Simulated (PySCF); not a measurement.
PySCF input file for C2H4Cl2Ge, SMILES [Cl][GeH]([CH]=C)[Cl], CAM-B3LYP/def2-TZVP. Geometry optimised at PBE0-D3(BJ)/def2-SVP. One conformer was computed; it need not be the lowest.

```python
import numpy as np
from pyscf import gto, scf, dft, lo
from pyscf.data import radii
from pyscf.prop.polarizability import rks as pol

mol = gto.M(
    atom='''
    Ge    0.12417779   -0.31525611   -0.38093585
    Cl    0.43152404    1.81695153   -0.50385077
    Cl    1.30604891   -1.06506892    1.26089548
    C    -1.73515579   -0.63193748   -0.00686786
    C    -2.62330155    0.35839841    0.09918680
    H     0.69036505   -0.94408791   -1.65755498
    H    -2.04363215   -1.67510003    0.13092917
    H    -3.67796302    0.16022810    0.31810734
    H    -2.33045552    1.40638577   -0.02520807
    ''',
    basis='def2-TZVP',
    charge=0,
    spin=0,
    max_memory=1600,
    verbose=4,
)
mf = dft.RKS(mol, xc='cam-b3lyp').density_fit(auxbasis='def2-universal-jkfit')
mf.grids.level = 3
mf.conv_tol = 1e-10
mf.max_cycle = 100
mf.kernel()
mf.analyze()

dm = mf.make_rdm1()
dma, dmb = (dm[0], dm[1]) if dm.ndim == 3 else (dm / 2, dm / 2)
S, Zs, sl = mol.intor('int1e_ovlp'), mol.atom_charges(), mol.aoslice_by_atom()[:, 2:]
def atom_sum(d, blocks=sl):
    return np.array([d[p0:p1].sum() for p0, p1 in blocks])
pop = {'Mulliken': (atom_sum(np.diag(dma @ S)), atom_sum(np.diag(dmb @ S)))}
for name, c in (('lowdin', lo.orth_ao(mol, 'lowdin', pre_orth_ao=None)), ('meta_lowdin', lo.orth_ao(mol, 'meta_lowdin'))):
    c = S @ c
    pop[name] = (atom_sum(np.diag(c.T @ dma @ c)), atom_sum(np.diag(c.T @ dmb @ c)))
orbo = mf.mo_coeff[:, mf.mo_occ > 0]
c = S @ lo.vec_lowdin(lo.iao.iao(mol, orbo), S)
ref = lo.iao.reference_mol(mol).aoslice_by_atom()[:, 2:]
pop['IAO'] = (atom_sum(np.diag(c.T @ dma @ c), ref), atom_sum(np.diag(c.T @ dmb @ c), ref))
for name, (a, b) in pop.items():
    print(name, 'charges', (Zs - a - b).round(4), 'spin', (a - b).round(4))
PS, RS = (dma + dmb) @ S, (dma - dmb) @ S
mayer = np.array([[(PS[a:b, c:d] * PS[c:d, a:b].T + RS[a:b, c:d] * RS[c:d, a:b].T).sum() for c, d in sl] for a, b in sl])
c = S @ lo.orth_ao(mol, 'lowdin', pre_orth_ao=None)
wa, wb = c.T @ dma @ c, c.T @ dmb @ c
wiberg = np.array([[2 * (wa[a:b, e:f]**2 + wb[a:b, e:f]**2).sum() for e, f in sl] for a, b in sl])
for i in range(mol.natm):
    for j in range(i):
        if max(mayer[i, j], wiberg[i, j]) > 0.1:
            print(f'bond order {mol.atom_symbol(j)}{j + 1}-{mol.atom_symbol(i)}{i + 1}: Mayer {mayer[i, j]:.3f}, Wiberg (Lowdin) {wiberg[i, j]:.3f}')
# multipoles about the centre of nuclear charge
Zn = np.array([gto.charge(mol.atom_pure_symbol(i)) for i in range(mol.natm)])
O = Zn @ mol.atom_coords() / Zn.sum()
R = mol.atom_coords() - O
with mol.with_common_orig(O):
    r, rr = mol.intor('int1e_r'), mol.intor('int1e_rr').reshape(3, 3, mol.nao, mol.nao)
dip = (Zs @ R - np.einsum('xij,ij->x', r, dma + dmb)) * 2.541746473
q2 = np.einsum('a,ax,ay->xy', Zs, R, R) - np.einsum('xyij,ij->xy', rr, dma + dmb)
quad = (1.5 * q2 - 0.5 * np.trace(q2) * np.eye(3)) * 1.3450342
print('dipole / D', dip.round(4), 'traceless quadrupole (Buckingham) / D A', quad.round(4))
# charges fitted to the electrostatic potential on shells of 1.4 to 2.0 van der Waals radii
rv = radii.VDW[Zn]
leb = dft.LebedevGrid.MakeAngularGrid(50)[:, :3]
pts = np.vstack([p for s in (1.4, 1.6, 1.8, 2.0) for i in range(mol.natm) for p in [mol.atom_coord(i) + s * rv[i] * leb]
                 for p in [p[(np.linalg.norm(p[:, None] - mol.atom_coords(), axis=2) >= s * rv - 1e-6).all(1)]]])
A = 1 / np.linalg.norm(pts[:, None] - mol.atom_coords(), axis=2)
V = A @ Zs - np.hstack([np.einsum('gij,ij->g', mol.intor('int1e_grids', grids=p), dma + dmb) for p in np.array_split(pts, 40)])
n = mol.natm
esp = np.linalg.solve(np.block([[A.T @ A, np.ones((n, 1))], [np.ones((1, n)), np.zeros((1, 1))]]), np.r_[A.T @ V, mol.charge])[:n]
print('ESP charges', esp.round(4))
p = pol.Polarizability(mf)
p.max_cycle_cphf = 60
try:
    alpha = p.polarizability()
except RuntimeError as err:
    print('polarisability failed:', err)
```

Program output:

```
PySCF version 2.14.0

[INPUT] verbose = 4
[INPUT] num. atoms = 9
[INPUT] num. electrons = 82
[INPUT] charge = 0
[INPUT] spin (= nelec alpha-beta = 2S) = 0
[INPUT] symmetry False subgroup None
[INPUT] Mole.unit = angstrom
[INPUT] Symbol           X                Y                Z      unit          X                Y                Z       unit  Magmom
[INPUT]  1 Ge     0.124177790000  -0.315256110000  -0.380935850000 AA    0.234662013854  -0.595747706996  -0.719864427528 Bohr   0.0
[INPUT]  2 Cl     0.431524040000   1.816951530000  -0.503850770000 AA    0.815462251766   3.433540773309  -0.952139962951 Bohr   0.0
[INPUT]  3 Cl     1.306048910000  -1.065068920000   1.260895480000 AA    2.468074745187  -2.012688562586   2.382747128902 Bohr   0.0
[INPUT]  4 C     -1.735155790000  -0.631937480000  -0.006867860000 AA   -3.278969226553  -1.194188765048  -0.012978374462 Bohr   0.0
[INPUT]  5 C     -2.623301550000   0.358398410000   0.099186800000 AA   -4.957321471647   0.677274838380   0.187435887172 Bohr   0.0
[INPUT]  6 H      0.690365050000  -0.944087910000  -1.657554980000 AA    1.304600870472  -1.784067587413  -3.132324948609 Bohr   0.0
[INPUT]  7 H     -2.043632150000  -1.675100030000   0.130929170000 AA   -3.861905062856  -3.165480287951   0.247420273017 Bohr   0.0
[INPUT]  8 H     -3.677963020000   0.160228100000   0.318107340000 AA   -6.950342804078   0.302787226459   0.601135750814 Bohr   0.0
[INPUT]  9 H     -2.330455520000   1.406385770000  -0.025208070000 AA   -4.403922678281   2.657683930786  -0.047636348429 Bohr   0.0

nuclear repulsion = 536.962551921461
number of shells = 80
number of NR pGTOs = 350
number of NR cGTOs = 208
basis = def2-TZVP
ecp = {}


[settings echo left out]
init E= -3075.96669117351
  HOMO = -0.321666240729541  LUMO = -0.0675840994733434  gap/eV = 6.91393
cycle= 1 E= -3076.15151067254  delta_E= -0.185  |g|= 0.824  |ddm|= 2.36
  HOMO = -0.345867803740464  LUMO = -0.01963839032042  gap/eV = 8.87715
[...]
MO #163 energy= 2.7411092480936    occ= 0
MO #164 energy= 2.80372967982558   occ= 0
MO #165 energy= 2.81058028653967   occ= 0
MO #166 energy= 2.83647178185929   occ= 0
MO #167 energy= 2.86743166243148   occ= 0
MO #168 energy= 2.91736763853443   occ= 0
MO #169 energy= 2.92243452694847   occ= 0
MO #170 energy= 2.92838664113153   occ= 0
MO #171 energy= 2.9806306896344    occ= 0
MO #172 energy= 3.00156195351688   occ= 0
MO #173 energy= 3.05409201821292   occ= 0
MO #174 energy= 3.11974998167305   occ= 0
MO #175 energy= 3.16430111515047   occ= 0
MO #176 energy= 3.1992510734043    occ= 0
MO #177 energy= 3.21092143376009   occ= 0
MO #178 energy= 3.22542872364561   occ= 0
MO #179 energy= 3.25984976831307   occ= 0
MO #180 energy= 3.33598481381432   occ= 0
MO #181 energy= 3.41992436140093   occ= 0
MO #182 energy= 3.42348194351216   occ= 0
MO #183 energy= 3.50112748558759   occ= 0
MO #184 energy= 3.51786465867086   occ= 0
MO #185 energy= 3.66392958016424   occ= 0
MO #186 energy= 3.75034408889445   occ= 0
MO #187 energy= 3.77020942529132   occ= 0
MO #188 energy= 4.09432604163121   occ= 0
MO #189 energy= 4.19329898098271   occ= 0
MO #190 energy= 4.39155454514607   occ= 0
MO #191 energy= 4.41962384763894   occ= 0
MO #192 energy= 4.4924482070894    occ= 0
MO #193 energy= 4.59528367436163   occ= 0
MO #194 energy= 4.67629671305758   occ= 0
MO #195 energy= 4.77589841768223   occ= 0
MO #196 energy= 4.81010046911927   occ= 0
MO #197 energy= 4.96612023019357   occ= 0
MO #198 energy= 6.13073583367388   occ= 0
MO #199 energy= 10.7675423477486   occ= 0
MO #200 energy= 10.7780374443468   occ= 0
MO #201 energy= 10.7855613892596   occ= 0
MO #202 energy= 10.8019033810325   occ= 0
MO #203 energy= 11.0574164014144   occ= 0
MO #204 energy= 11.0857703473169   occ= 0
MO #205 energy= 21.9796872275628   occ= 0
MO #206 energy= 22.5497827699487   occ= 0
MO #207 energy= 25.1086320628764   occ= 0
MO #208 energy= 25.1488875372136   occ= 0
 ** Mulliken pop on meta-lowdin orthogonal AOs  **
 ** Mulliken pop  **
pop of  0 Ge 1s           1.99998
pop of  0 Ge 2s           1.99968
pop of  0 Ge 3s           1.99895
pop of  0 Ge 4s           1.10018
pop of  0 Ge 5s           0.00648
pop of  0 Ge 6s           0.00112
pop of  0 Ge 2px          1.99995
pop of  0 Ge 2py          1.99995
pop of  0 Ge 2pz          1.99995
pop of  0 Ge 3px          1.99978
pop of  0 Ge 3py          1.99976
pop of  0 Ge 3pz          1.99979
pop of  0 Ge 4px          0.71160
pop of  0 Ge 4py          0.57689
pop of  0 Ge 4pz          0.72470
pop of  0 Ge 5px          0.01166
pop of  0 Ge 5py          0.01336
pop of  0 Ge 5pz          0.01237
pop of  0 Ge 6px          0.00022
pop of  0 Ge 6py          0.00032
pop of  0 Ge 6pz          0.00031
pop of  0 Ge 3dxy         1.99940
pop of  0 Ge 3dyz         1.99937
pop of  0 Ge 3dz^2        1.99930
pop of  0 Ge 3dxz         1.99925
pop of  0 Ge 3dx2-y2      1.99918
pop of  0 Ge 4dxy         0.00349
pop of  0 Ge 4dyz         0.00546
pop of  0 Ge 4dz^2        0.00501
pop of  0 Ge 4dxz         0.00454
pop of  0 Ge 4dx2-y2      0.00510
pop of  0 Ge 5dxy         0.00183
pop of  0 Ge 5dyz         0.00249
pop of  0 Ge 5dz^2        0.00186
pop of  0 Ge 5dxz         0.00139
pop of  0 Ge 5dx2-y2      0.00132
pop of  0 Ge 6dxy         0.00079
pop of  0 Ge 6dyz         0.00031
pop of  0 Ge 6dz^2        0.00028
pop of  0 Ge 6dxz         0.00050
pop of  0 Ge 6dx2-y2      0.00068
pop of  0 Ge 4f-3         0.00094
pop of  0 Ge 4f-2         0.00032
pop of  0 Ge 4f-1         0.00104
pop of  0 Ge 4f+0         0.00071
pop of  0 Ge 4f+1         0.00096
pop of  0 Ge 4f+2         0.00101
pop of  0 Ge 4f+3         0.00093
pop of  1 Cl 1s           1.99999
pop of  1 Cl 2s           1.99969
pop of  1 Cl 3s           1.87326
pop of  1 Cl 4s           0.00125
pop of  1 Cl 5s           0.00019
pop of  1 Cl 2px          1.99992
pop of  1 Cl 2py          1.99989
pop of  1 Cl 2pz          1.99992
pop of  1 Cl 3px          1.93469
pop of  1 Cl 3py          1.53651
pop of  1 Cl 3pz          1.94181
pop of  1 Cl 4px          0.00139
pop of  1 Cl 4py          0.00184
pop of  1 Cl 4pz          0.00142
pop of  1 Cl 5px          0.00009
pop of  1 Cl 5py          0.00026
pop of  1 Cl 5pz          0.00008
pop of  1 Cl 6px          0.00016
pop of  1 Cl 6py          0.00007
pop of  1 Cl 6pz          0.00016
pop of  1 Cl 3dxy         0.00319
pop of  1 Cl 3dyz         0.00281
pop of  1 Cl 3dz^2        0.00267
pop of  1 Cl 3dxz         0.00022
pop of  1 Cl 3dx2-y2      0.00713
pop of  1 Cl 4dxy         0.00026
pop of  1 Cl 4dyz         0.00026
pop of  1 Cl 4dz^2        0.00012
pop of  1 Cl 4dxz         0.00003
pop of  1 Cl 4dx2-y2      0.00023
pop of  1 Cl 4f-3         0.00037
pop of  1 Cl 4f-2         0.00002
pop of  1 Cl 4f-1         0.00025
pop of  1 Cl 4f+0         0.00010
pop of  1 Cl 4f+1         0.00002
pop of  1 Cl 4f+2         0.00015
pop of  1 Cl 4f+3         0.00025
pop of  2 Cl 1s           1.99999
pop of  2 Cl 2s           1.99969
pop of  2 Cl 3s           1.87445
pop of  2 Cl 4s           0.00137
pop of  2 Cl 5s           0.00019
pop of  2 Cl 2px          1.99991
pop of  2 Cl 2py          1.99991
pop of  2 Cl 2pz          1.99990
pop of  2 Cl 3px          1.82519
pop of  2 Cl 3py          1.88121
pop of  2 Cl 3pz          1.70490
pop of  2 Cl 4px          0.00162
pop of  2 Cl 4py          0.00134
pop of  2 Cl 4pz          0.00178
pop of  2 Cl 5px          0.00014
pop of  2 Cl 5py          0.00010
pop of  2 Cl 5pz          0.00021
pop of  2 Cl 6px          0.00013
pop of  2 Cl 6py          0.00014
pop of  2 Cl 6pz          0.00011
pop of  2 Cl 3dxy         0.00194
pop of  2 Cl 3dyz         0.00354
pop of  2 Cl 3dz^2        0.00336
pop of  2 Cl 3dxz         0.00599
pop of  2 Cl 3dx2-y2      0.00135
pop of  2 Cl 4dxy         0.00013
pop of  2 Cl 4dyz         0.00019
pop of  2 Cl 4dz^2        0.00023
pop of  2 Cl 4dxz         0.00024
pop of  2 Cl 4dx2-y2      0.00011
pop of  2 Cl 4f-3         0.00006
pop of  2 Cl 4f-2         0.00028
pop of  2 Cl 4f-1         0.00017
pop of  2 Cl 4f+0         0.00014
pop of  2 Cl 4f+1         0.00033
pop of  2 Cl 4f+2         0.00018
pop of  2 Cl 4f+3         0.00005
pop of  3 C 1s            1.99989
pop of  3 C 2s            1.04803
pop of  3 C 3s            0.00312
pop of  3 C 4s            0.00121
pop of  3 C 5s            0.00014
pop of  3 C 2px           1.11741
pop of  3 C 2py           1.10877
pop of  3 C 2pz           1.02801
pop of  3 C 3px           0.00363
pop of  3 C 3py           0.00326
pop of  3 C 3pz           0.00327
pop of  3 C 4px           0.00088
pop of  3 C 4py           0.00072
pop of  3 C 4pz           0.00055
pop of  3 C 3dxy          0.00144
pop of  3 C 3dyz          0.00071
pop of  3 C 3dz^2         0.00207
pop of  3 C 3dxz          0.00059
pop of  3 C 3dx2-y2       0.00125
pop of  3 C 4dxy          0.00033
pop of  3 C 4dyz          0.00007
pop of  3 C 4dz^2         0.00014
pop of  3 C 4dxz          0.00021
pop of  3 C 4dx2-y2       0.00051
pop of  3 C 4f-3          0.00041
pop of  3 C 4f-2          0.00005
pop of  3 C 4f-1          0.00047
pop of  3 C 4f+0          0.00029
pop of  3 C 4f+1          0.00039
pop of  3 C 4f+2          0.00011
pop of  3 C 4f+3          0.00075
pop of  4 C 1s            1.99989
pop of  4 C 2s            1.02286
pop of  4 C 3s            0.00350
pop of  4 C 4s            0.00058
pop of  4 C 5s            0.00007
pop of  4 C 2px           1.09869
pop of  4 C 2py           1.10739
pop of  4 C 2pz           0.93576
pop of  4 C 3px           0.00434
pop of  4 C 3py           0.00520
pop of  4 C 3pz           0.00211
pop of  4 C 4px           0.00081
pop of  4 C 4py           0.00051
pop of  4 C 4pz           0.00074
pop of  4 C 3dxy          0.00239
pop of  4 C 3dyz          0.00055
pop of  4 C 3dz^2         0.00199
pop of  4 C 3dxz          0.00072
pop of  4 C 3dx2-y2       0.00102
pop of  4 C 4dxy          0.00005
pop of  4 C 4dyz          0.00005
pop of  4 C 4dz^2         0.00004
pop of  4 C 4dxz          0.00005
pop of  4 C 4dx2-y2       0.00057
pop of  4 C 4f-3          0.00044
pop of  4 C 4f-2          0.00004
pop of  4 C 4f-1          0.00042
pop of  4 C 4f+0          0.00022
pop of  4 C 4f+1          0.00036
pop of  4 C 4f+2          0.00011
pop of  4 C 4f+3          0.00073
pop of  5 H 1s            1.04637
pop of  5 H 2s            0.00474
pop of  5 H 3s            0.00079
pop of  5 H 2px           0.00058
pop of  5 H 2py           0.00055
pop of  5 H 2pz           0.00208
pop of  6 H 1s            0.85895
pop of  6 H 2s            0.00475
pop of  6 H 3s            0.00259
pop of  6 H 2px           0.00013
pop of  6 H 2py           0.00068
pop of  6 H 2pz           0.00014
pop of  7 H 1s            0.86268
pop of  7 H 2s            0.00509
pop of  7 H 3s            0.00265
pop of  7 H 2px           0.00078
pop of  7 H 2py           0.00008
pop of  7 H 2pz           0.00015
pop of  8 H 1s            0.86072
pop of  8 H 2s            0.00503
pop of  8 H 3s            0.00276
pop of  8 H 2px           0.00012
pop of  8 H 2py           0.00086
pop of  8 H 2pz           0.00013
 [note: PySCF takes these on meta-Lowdin orbitals]
 ** Mulliken atomic charges  **
charge of    0Ge =      0.80554
charge of    1Cl =     -0.31068
charge of    2Cl =     -0.31056
charge of    3C =     -0.32869
charge of    4C =     -0.19219
charge of    5H =     -0.05512
charge of    6H =      0.13276
charge of    7H =      0.12856
charge of    8H =      0.13038
Dipole moment(X, Y, Z, Debye): -2.31431, -1.02592, -1.06374
Mulliken charges [ 0.5626 -0.2834 -0.2865 -0.2393 -0.2184  0.0377  0.1445  0.1383  0.1444] spin [0. 0. 0. 0. 0. 0. 0. 0. 0.]
lowdin charges [-0.0063  0.1092  0.1013 -0.3672 -0.1913 -0.044   0.1441  0.1277  0.1264] spin [0. 0. 0. 0. 0. 0. 0. 0. 0.]
meta_lowdin charges [ 0.8055 -0.3107 -0.3106 -0.3287 -0.1922 -0.0551  0.1328  0.1286  0.1304] spin [0. 0. 0. 0. 0. 0. 0. 0. 0.]
IAO charges [ 0.9036 -0.319  -0.32   -0.4109 -0.2467 -0.0854  0.1622  0.1584  0.1577] spin [0. 0. 0. 0. 0. 0. 0. 0. 0.]
bond order Ge1-Cl2: Mayer 1.053, Wiberg (Lowdin) 1.642
bond order Ge1-Cl3: Mayer 1.055, Wiberg (Lowdin) 1.662
bond order Ge1-C4: Mayer 0.923, Wiberg (Lowdin) 1.113
bond order Ge1-C5: Mayer 0.037, Wiberg (Lowdin) 0.254
bond order C4-C5: Mayer 1.870, Wiberg (Lowdin) 2.238
bond order Ge1-H6: Mayer 0.920, Wiberg (Lowdin) 0.921
bond order C4-H7: Mayer 0.942, Wiberg (Lowdin) 0.845
bond order C5-H7: Mayer 0.005, Wiberg (Lowdin) 0.113
bond order C4-H8: Mayer -0.003, Wiberg (Lowdin) 0.117
bond order C5-H8: Mayer 0.963, Wiberg (Lowdin) 0.889
bond order C4-H9: Mayer -0.001, Wiberg (Lowdin) 0.113
bond order C5-H9: Mayer 0.953, Wiberg (Lowdin) 0.884
dipole / D [-2.3143 -1.0259 -1.0637] traceless quadrupole (Buckingham) / D A [[ 4.3298  0.4468 -2.5911]
 [ 0.4468 -1.1033  2.7468]
 [-2.5911  2.7468 -3.2265]]
ESP charges [ 0.2366 -0.1521 -0.1618 -0.1178 -0.3613  0.0323  0.1533  0.178   0.1927]
Isotropic polarizability 74.606820444
Polarizability anisotropy 20.6651159247
 [note: in bohr^3; this anisotropy uses only the diagonal elements, so it depends on the axes. The off-diagonal ones (xy -7.35, xz 1.90, yz -5.45) make the rotation-invariant anisotropy larger]
```

Self-consistency was reached.

Cost: around 100 core-seconds (rough).
